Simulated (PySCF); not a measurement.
# Deuteron quadrupole couplings in `C#C[C@@H](CF)[Si](F)(P)P`

Compound: C4H8F2P2Si.
Cartesian coordinates in Å at the GFN2-xTB level; atoms count from 1:
```xyz
17
C4H8F2P2Si angstrom
C     -1.998    0.795    1.577
C     -1.354    0.766    0.569
C     -0.522    0.711   -0.610
C      0.332    1.967   -0.743
F      1.263    2.038    0.268
Si     0.558   -0.901   -0.603
F      1.377   -0.745   -2.004
P      2.138   -1.226    0.969
P     -0.898   -2.587   -0.947
H     -2.588    0.839    2.443
H     -1.170    0.668   -1.492
H     -0.273    2.877   -0.672
H      0.893    1.953   -1.682
H      1.234   -1.194    2.022
H      2.473    0.105    1.124
H     -1.462   -2.485    0.312
H     -0.010   -3.568   -0.541
```

Level: PBE0/pcSseg-1 (PySCF, non-relativistic); Q(2H) = 0.00286 b; rigid geometry, the same for H and D, with no vibrational averaging.

Problem. Rank these positions by the coupling χzz of a deuteron there, largest first.
A. H12 (methylene hydrogen)
B. H11 (methine hydrogen)
C. H15 (P–H hydrogen)
D. H10 (alkyne hydrogen)

Solution. D (267 kHz), B (199 kHz), A (192 kHz), C (142 kHz).

Problem. Give the electric field gradient Vzz (the principal value of largest size), its asymmetry and the 2H coupling at each hydrogen.

Solution. 
```csv
atom,bonded to,bond length (Å),Vzz (au),η,χzz (kHz)
H10,C1,1.049,0.3973,0.01,267
H11,C3,1.096,0.2967,0.04,199
H12,C4,1.096,0.2854,0.07,192
H13,C4,1.094,0.2861,0.07,192
H14,P8,1.388,0.2076,0.08,139
H15,P8,1.381,0.2109,0.08,142
H16,P9,1.384,0.2123,0.06,143
H17,P9,1.384,0.2132,0.06,143
```

Problem. Average by the element that carries the hydrogen.

Solution. on C: 213 kHz over 4 positions, mean bond length 1.083 Å; on P: 142 kHz over 4 positions, mean bond length 1.384 Å.

The structure is a single GFN2-xTB conformer in the gas phase; no vibrational or solvent corrections. GFN2-xTB bond lengths can be off by several hundredths of an ångström, more for odd bonds, and the gradients follow them. A larger basis could move these couplings by a tenth or more.

The PBE0/pcSseg-1 NMR shielding run behind this (17 atoms in its input) took 81 s of wall time on one thread of Arm Neoverse N1, with a peak memory of 1 GiB. The host was shared with other jobs, which can slow a run.
